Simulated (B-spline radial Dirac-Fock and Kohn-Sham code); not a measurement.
# Subshell cross sections of Ac⁷⁺, photon energy 6000 eV

System: Ac⁷⁺ in the configuration [Xe] 4f14 5d10 6s2 6p2.

Level of theory: independent-particle photoionisation in a Dirac-Hartree-Slater potential with a Latter tail, all multipoles, thresholds from Dirac-Fock ΔSCF; a radial atomic solver. The asymmetry parameter β is from the dipole term alone. Kinetic energies are from the vacuum level. Open shells are spread statistically over j, without multiplet splitting.

```tsv
subshell	electrons	binding (eV)	kinetic (eV)	σ (kb)	β
3s	2	5100.2	899.8	11.2	1.80
3p1/2	2	4753.5	1246.5	16.7	1.37
3p3/2	4	4013.3	1986.7	38.1	1.48
3d3/2	4	3462.5	2537.5	43.4	1.20
3d5/2	6	3312.0	2688.0	?	?
4s	2	1366.3	4633.7	3.75	1.84
4p1/2	2	1211.3	4788.7	4.86	1.68
4p3/2	4	1020.1	4979.9	9.81	1.73
4d3/2	4	771.0	5229.0	8.22	1.41
4d5/2	6	735.6	5264.4	10.9	1.32
4f5/2	6	406.8	5593.2	2.28	0.96
4f7/2	8	398.2	5601.8	2.79	0.92
5s	2	367.3	5632.7	0.977	1.85
5p1/2	2	306.5	5693.5	1.15	1.71
5p3/2	4	263.8	5736.2	2.23	1.76
5d3/2	4	171.7	5828.3	1.48	1.43
5d5/2	6	165.4	5834.6	1.95	1.33
6s	2	118.0	5882.0	0.232	1.85
6p1/2	0.67	100.7	5899.3	0.0849	1.72
6p3/2	1.33	91.61	5908.4	0.169	1.77
```

Q: What are σ and β for 3d5/2?

A: σ = 57.8 kb, the largest of all subshells and 27 % of the total, and β = 1.22.

Values without a named source are computed, but for edge energies of neutral atoms, which are taken from tables.
